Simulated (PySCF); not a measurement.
BF2H4N, neutral, multiplicity 1. Atoms are numbered in the order given.

```xyz
8

B      0.2480    -0.4255     0.0000
H      0.2041    -1.6507     0.0000
F      0.7357     0.1532     1.1526
F      0.7357     0.1532    -1.1526
N     -1.3673     0.0673     0.0000
H     -1.8576    -0.2708    -0.8302
H     -1.8576    -0.2708     0.8302
H     -1.3993     1.0908     0.0000
```
Charge 0, spin multiplicity 1.

Coordinates come from a r2SCAN-D4/def2-SVP optimisation.

These are r2SCAN/def2-TZVPD in PySCF values and carry that method's errors.

Mulliken values depend strongly on the basis, most of all with diffuse functions as here. ESP charges are fitted to the potential on shells at 1.4 to 2.0 van der Waals radii. Atomic charges (e):

```csv
atom,ESP fit,IAO,meta-Löwdin,Mulliken
B1,?,0.49,0.42,0.42
H2,?,-0.08,-0.08,-0.09
F3,?,-0.41,-0.39,-0.39
F4,?,-0.41,-0.39,-0.39
N5,-0.84,-0.50,-0.37,-0.37
H6,0.36,0.31,0.27,0.27
H7,0.36,0.31,0.27,0.27
H8,0.38,0.30,0.27,0.28
```

**Question.** What belongs in the gaps? (The exact figures need the calculation; the answer reports its results.)

**Answer.** 
- B1, ESP fit: 0.79
- H2, ESP fit: -0.25
- F3, ESP fit: -0.40
- F4, ESP fit: -0.40
